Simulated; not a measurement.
```yaml
crystal:
  periodic: [false, false, false]
  atoms:
    - {symbol: Al, position_ang: [-1.393023, 0.731300, 0.913003]}
    - {symbol: Br, position_ang: [-1.345667, 2.979048, 1.056644]}
    - {symbol: Br, position_ang: [-2.939731, -0.591471, 1.873184]}
    - {symbol: H, position_ang: [0.131570, 0.103679, 1.356731]}
    - {symbol: Al, position_ang: [1.690897, -0.022303, 0.673220]}
    - {symbol: Br, position_ang: [2.592308, -1.920732, 1.477476]}
    - {symbol: Br, position_ang: [2.680223, 2.001620, 0.700990]}
    - {symbol: H, position_ang: [1.200100, -0.249892, -0.947477]}
    - {symbol: Al, position_ang: [-0.294772, -0.688829, -1.637289]}
    - {symbol: Br, position_ang: [-0.773841, -2.779964, -0.944568]}
    - {symbol: Br, position_ang: [-0.267895, 0.047606, -3.763314]}
    - {symbol: H, position_ang: [-1.280151, 0.389938, -0.758599]}
basis:
  gaussian: {orbitals: def2-TZVP}
total_charge: -1
magnetization: {spin_polarized: true, initial_magnetization: 1}
hamiltonian: {xc: pbe0, dispersion: d4}
scf: {omitted_lower_state_checks: [starts]}
output: {orbitals: {seedname: orbitals}}
```

```sh
$ dft run in.yaml --threads 4 --pin off --events-out ev --progress --plain --max-ram 6963MiB
```

Q: Does this run fit into the memory that it is given?

A: No. It has 417 basis functions, and the program plans for 9 GiB where 7 GiB are given.

The PBE0-D4/def2-TZVP single point behind this (12 atoms in its input) lasted 5.5 s of wall time on 4 threads of Arm Neoverse V2. The host was shared with other jobs. The program was a development build.
